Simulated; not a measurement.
The numbers below are computed, except where a source is named.
Excited configurations of Th: one electron is placed in a higher orbital outside [Rn] 6d1 7s2. The ground configuration is [Rn] 6d2 7s2. Code: a radial shooting solver on a logarithmic mesh with Libxc functionals. Model: scalar-relativistic Kohn-Sham, LDA (Slater exchange, Perdew-Wang correlation), spin-unpolarised, spherical densities, finite nucleus; Fermi nuclear charge, rms radius 5.7848 fm. Excitation = E - E(ground); binding = E(ion) - E, where the ion is the core of charge +1; n* = 1/sqrt(2 binding) in atomic units, and the quantum defect is n - n*.

| outer orbital | excitation (eV) | binding (eV) | n* | quantum defect | eigenvalue (eV) |
|---|---|---|---|---|---|
| 5f | 0.132 | 6.217 | 1.479 | 3.521 | -1.424 |
| 6f | 5.402 | 0.946 | 3.791 | 2.209 | -0.421 |
| 7p | 2.314 | 4.035 | 1.836 | 5.164 | -2.129 |
| 7d | 4.775 | 1.573 | 2.941 | 4.059 | -0.736 |
| 7f | 5.671 | 0.678 | 4.481 | 2.519 | -0.374 |

The Delta-SCF ionisation energy is 6.349 eV (NIST Atomic Spectra Database: 6.307 eV, measured). Self-interaction in the functional shifts the binding energies and quantum defects, so they are the method's values and not measured ones. Spin polarisation and multiplet splitting are left out, so open shells lie too high by an amount that depends on their filling. Spin-orbit splitting is averaged out at the scalar-relativistic level.

Beside tabulated values, note that spin-unpolarised runs miss the spin-polarisation part of the exchange energy of open shells, and scalar-relativistic runs lack spin-orbit coupling.

Run times: 7 timed runs behind this needed 0.21 to 0.29 s of wall time each (median 0.22 s), on one thread (processor not recorded).
